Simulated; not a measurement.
Cost and result up the ladder for Au(NCMe)F (C2H3AuFN) (8 atoms). Total charge 0; singlet. Geometry: PBE0-D4/def2-SVP.

```xyz
8

Au    0.175   -2.336   -1.528
N     0.051   -0.718   -0.474
C    -0.020    0.245    0.158
C    -0.109    1.452    0.950
H     0.880    1.709    1.355
H    -0.810    1.303    1.784
H    -0.468    2.285    0.327
F     0.299   -3.940   -2.571
```

The program on 4 threads of Arm Neoverse V2 on a shared host. Times are rough, and most runs start from the orbitals of an earlier one. PBE0-D4/def2-TZVPD serves as the yardstick here, not as an exact answer. Differences are given only for rows in sets of like size (and for xTB, whose basis is part of the method), since another set adds its own error. Binding counts from free atoms at the same level (Au doublet, N quartet, C triplet, H doublet, F doublet; other spins of the atoms weren't run), without zero-point energy or a counterpoise term.

In the def2 sets Au takes a core potential; there is no spin–orbit coupling. B3LYP takes the VWN-RPA correlation. Correlated methods freeze 4 core orbitals; core or outer-core shells of Au are correlated, in sets that lack core-valence functions.

Correlated methods converge slowly with the basis.

| level | functions | wall time | binding energy per atom (eV) | difference from PBE0-D4/def2-TZVPD (eV) | remarks |
| --- | --- | --- | --- | --- | --- |
| PBE-D4/def2-SVP | 103 | 0.85 s | 4.17 | – | – |
| LDA (SPW92)/def2-TZVP | 182 | 0.9 s | 4.70 | 0.72 | – |
| PBE0-D4/def2-SVP | 103 | 1.1 s | 3.99 | – | – |
| HF/def2-TZVP | 182 | 1.1 s | 2.63 | -1.35 | – |
| PBE-D4/def2-TZVP | 182 | 1.5 s | 4.14 | 0.16 | – |
| BLYP-D4/def2-TZVP | 182 | 1.6 s | 4.03 | 0.05 | – |
| PBE0-D4/def2-TZVP | 182 | 2 s | 3.97 | -0.01 | – |
| B3LYP-D4/def2-TZVP | 182 | 2 s | 3.96 | -0.02 | – |
| PBE-D4/def2-TZVPD | 221 | 2.3 s | 4.15 | 0.17 | – |
| PBE0-D4/def2-TZVPD | 221 | 2.7 s | 3.98 | 0.00 | – |
| r2SCANh-D4/def2-TZVP | 182 | 3.5 s | 3.94 | -0.04 | – |
| r2SCAN-D4/def2-TZVP (with forces) | 182 | 3.5 s | 4.00 | 0.01 | – |
| r2SCAN-D4/def2-TZVPD | 221 | 4.4 s | 4.00 | 0.02 | – |
| CCSD(T)/def2-TZVP | 182 | 1.9 min | 3.84 | -0.14 | test for broken spin undecided |
